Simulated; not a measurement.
Values are calculated unless marked as measured or tabulated.
Ta IV, configuration [Kr] 4d10 4f14 5s2 5p4 5d2 5f2 (not the ground configuration).

Level of theory: scalar-relativistic Kohn-Sham, HCTH/407, spin-polarised, spherical densities, finite nucleus; open shells are filled with parallel spins first (spin-orbit coupling, left out, can overturn this in heavy ions); Fermi nuclear charge, rms radius 5.3507 fm (a radial shooting solver on a logarithmic mesh with Libxc functionals).

Energy parts (eV):
total: -424640.66
kinetic: 466337.72
electron-nucleus: -1045390.24
Hartree: 163205.06
exchange-correlation: -8793.20

Orbitals (lengths in bohr, moments of r in powers of bohr):
[
 {"orbital": "1s up", "occ.": "1", "eigenvalue (eV)": "-67377.69", "<r^2>": "0.0004791"},
 {"orbital": "1s down", "occ.": "1", "eigenvalue (eV)": "-67377.46", "<r^2>": "0.0004791"},
 {"orbital": "2s up", "occ.": "1", "eigenvalue (eV)": "-11626.26", "<r^2>": "0.007377"},
 {"orbital": "2s down", "occ.": "1", "eigenvalue (eV)": "-11625.99", "<r^2>": "0.007377"},
 {"orbital": "2p up", "occ.": "3", "eigenvalue (eV)": "-10201.67", "<r^2>": "0.006081"},
 {"orbital": "2p down", "occ.": "3", "eigenvalue (eV)": "-10201.35", "<r^2>": "0.006081"},
 {"orbital": "3s up", "occ.": "1", "eigenvalue (eV)": "-2700.642", "<r^2>": "0.04794"},
 {"orbital": "3s down", "occ.": "1", "eigenvalue (eV)": "-2700.450", "<r^2>": "0.04794"},
 {"orbital": "3p up", "occ.": "3", "eigenvalue (eV)": "-2276.513", "<r^2>": "0.04861"},
 {"orbital": "3p down", "occ.": "3", "eigenvalue (eV)": "-2276.293", "<r^2>": "0.04861"},
 {"orbital": "3d up", "occ.": "5", "eigenvalue (eV)": "-1780.966", "<r^2>": "0.04030"},
 {"orbital": "3d down", "occ.": "5", "eigenvalue (eV)": "-1780.706", "<r^2>": "0.04030"},
 {"orbital": "4s up", "occ.": "1", "eigenvalue (eV)": "-588.3108", "<r^2>": "0.2376"},
 {"orbital": "4s down", "occ.": "1", "eigenvalue (eV)": "-587.9627", "<r^2>": "0.2375"},
 {"orbital": "4p up", "occ.": "3", "eigenvalue (eV)": "-449.0405", "<r^2>": "0.2704"},
 {"orbital": "4p down", "occ.": "3", "eigenvalue (eV)": "-448.6885", "<r^2>": "0.2701"},
 {"orbital": "4d up", "occ.": "5", "eigenvalue (eV)": "-270.4876", "<r^2>": "0.3165"},
 {"orbital": "4d down", "occ.": "5", "eigenvalue (eV)": "-270.0269", "<r^2>": "0.3152"},
 {"orbital": "5s up", "occ.": "1", "eigenvalue (eV)": "-119.3720", "<r^2>": "1.300"},
 {"orbital": "5s down", "occ.": "1", "eigenvalue (eV)": "-115.2909", "<r^2>": "1.284"},
 {"orbital": "5p up", "occ.": "3", "eigenvalue (eV)": "-84.2441", "<r^2>": "1.707"},
 {"orbital": "5p down", "occ.": "1", "eigenvalue (eV)": "-79.6310", "<r^2>": "1.723"},
 {"orbital": "4f up", "occ.": "7", "eigenvalue (eV)": "-72.4446", "<r^2>": "0.4937"},
 {"orbital": "4f down", "occ.": "7", "eigenvalue (eV)": "-71.3777", "<r^2>": "0.4758"},
 {"orbital": "5d up", "occ.": "2", "eigenvalue (eV)": "-42.3323", "<r^2>": "3.010"},
 {"orbital": "5d down", "occ.": "0", "eigenvalue (eV)": "-38.3594", "<r^2>": "3.045"},
 {"orbital": "6s up", "occ.": "0", "eigenvalue (eV)": "-34.7137", "<r^2>": "6.755"},
 {"orbital": "6s down", "occ.": "0", "eigenvalue (eV)": "-31.9761", "<r^2>": "5.043"},
 {"orbital": "6p up", "occ.": "0", "eigenvalue (eV)": "-26.1279", "<r^2>": "9.525"},
 {"orbital": "6p down", "occ.": "0", "eigenvalue (eV)": "-19.8829", "<r^2>": "5.482"},
 {"orbital": "6d up", "occ.": "0", "eigenvalue (eV)": "-16.1262", "<r^2>": "17.11"},
 {"orbital": "5f up", "occ.": "2", "eigenvalue (eV)": "-14.2408", "<r^2>": "13.10"},
 {"orbital": "6f up", "occ.": "0", "eigenvalue (eV)": "-7.8276", "<r^2>": "57.49"}
]

The highest occupied level is 5f up at -14.241 eV. The configuration is held as typed, so some empty levels lie below it. The electron density at the nucleus is 1.393e+06 e/bohr^3 (large components only). Spin moment in Bohr magnetons: 6. The spin density at the nucleus is -26.48 e/bohr^3 (1s -3.20, 2s -0.28, 3s 0.78, 4s 2.23, 5s -26.02). Summed over all electrons, <r^2> = 54.53 bohr^2, which gives a Langevin (diamagnetic) susceptibility term of -43.2 x 10^-6 cm^3/mol. The density falls to 0.001 e/bohr^3 at r = 4.76 bohr.

The run behind this needed 0.49 s of wall time on one thread (processor not recorded).
